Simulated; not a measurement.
Es93+, configuration 1s1 2s2 2p2 3s1 (not the ground configuration). Calculated with a radial shooting solver on a logarithmic mesh with Libxc functionals: scalar-relativistic Kohn-Sham, PBE, spin-unpolarised, spherical densities, point nucleus.

Local quantities along the radius. ELF = 1/(1 + alpha^2) is the electron localisation function; alpha = (tau - tau_W)/tau_unif compares the Pauli kinetic energy density with that of the uniform gas; r v_xc is r times the local exchange-correlation potential (hartree bohr); -r V(r) is the screened charge that the Kohn-Sham potential presents (atomic units); s = |grad rho|/(2 (3 pi^2)^(1/3) rho^(4/3)) is the reduced gradient. tau is taken from the large components.

r (bohr)	ELF	alpha	r v_xc	-r V(r)	s
0.0007009	1.000	0.01209	-0.1490	98.95	1.395
0.0007777	1.000	0.01278	-0.1542	98.94	1.319
0.000863	1.000	0.01355	-0.1597	98.92	1.251
0.0009576	1.000	0.01442	-0.1658	98.90	1.189
0.001063	1.000	0.01542	-0.1724	98.88	1.133
0.001188	1.000	0.01666	-0.1803	98.86	1.080
0.001319	1.000	0.01799	-0.1883	98.83	1.036
0.001463	1.000	0.01955	-0.1971	98.80	0.9970
0.001624	1.000	0.02138	-0.2066	98.77	0.9633
0.001802	0.999	0.02354	-0.2168	98.73	0.9342
0.002015	0.999	0.02634	-0.2286	98.69	0.9081
0.002236	0.999	0.02951	-0.2402	98.65	0.8884
0.002481	0.999	0.03336	-0.2525	98.61	0.8731
0.002753	0.999	0.03812	-0.2653	98.55	0.8622
0.003079	0.998	0.04457	-0.2796	98.49	0.8554
0.003417	0.997	0.05222	-0.2932	98.43	0.8536
0.003791	0.996	0.06205	-0.3069	98.37	0.8565
0.004207	0.994	0.07486	-0.3206	98.29	0.8642
0.004668	0.992	0.09186	-0.3341	98.21	0.8770
0.005221	0.987	0.1169	-0.3479	98.12	0.8967
0.005793	0.978	0.1493	-0.3599	98.03	0.9207
0.006428	0.963	0.1947	-0.3708	97.93	0.9504
0.007132	0.937	0.2598	-0.3802	97.82	0.9856
0.007914	0.888	0.3547	-0.3880	97.70	1.025
0.008852	0.795	0.5080	-0.3947	97.56	1.071
0.009822	0.657	0.7225	-0.3994	97.43	1.111
0.0109	0.482	1.037	-0.4034	97.28	1.140
0.01209	0.313	1.481	-0.4071	97.13	1.146
0.01342	0.192	2.053	-0.4102	96.97	1.110
0.01501	0.120	2.713	-0.4098	96.78	1.004
0.01665	0.092	3.146	-0.4017	96.58	0.8416
0.01848	0.090	3.171	-0.3928	96.38	0.6451
0.0205	0.116	2.758	-0.4061	96.19	0.4646
0.02275	0.182	2.122	-0.4512	96.01	0.3423
0.02545	0.315	1.475	-0.5176	95.83	0.2893
0.02824	0.483	1.034	-0.5773	95.66	0.2999
0.03133	0.642	0.7470	-0.6268	95.48	0.3488
0.03477	0.752	0.5746	-0.6639	95.28	0.4223
0.03858	0.812	0.4807	-0.6878	95.08	0.5135
0.04315	0.835	0.4438	-0.6975	94.87	0.6297
0.04788	0.822	0.4646	-0.6902	94.67	0.7558
0.05312	0.765	0.5547	-0.6680	94.48	0.9010
0.05895	0.634	0.7598	-0.6349	94.30	1.062
0.06541	0.423	1.168	-0.5998	94.14	1.222
0.07316	0.209	1.943	-0.5702	94.00	1.344
0.08118	0.110	2.849	-0.5506	93.89	1.346
0.09007	0.083	3.320	-0.5289	93.79	1.231
0.09995	0.108	2.872	-0.5127	93.70	1.108
0.1118	0.224	1.861	-0.5098	93.64	1.117
0.124	0.462	1.080	-0.4876	93.57	1.305
0.1376	0.734	0.6025	-0.4449	93.50	1.661
0.1527	0.895	0.3422	-0.4164	93.44	2.207
0.1695	0.960	0.2032	-0.4170	93.43	3.019
0.1895	0.985	0.1237	-0.4190	93.42	4.380
0.2103	0.993	0.08328	-0.3869	93.39	6.434
0.2334	0.996	0.05989	-0.3199	93.32	9.883
0.259	0.998	0.04610	-0.2383	93.24	15.99
0.2873	0.999	0.03809	-0.1621	93.16	27.48
0.3214	0.999	0.03370	-0.09736	93.10	53.12
0.3566	0.999	0.03263	-0.05550	93.06	106.1
0.3957	0.999	0.03436	-0.02888	93.03	230.9

On this mesh the ELF has minima near r = 0.018, 0.090 bohr, which separate the shells, and maxima near 0.043 (0.84).

The calculation behind this took 0.08 s of wall time on one thread (processor not recorded).
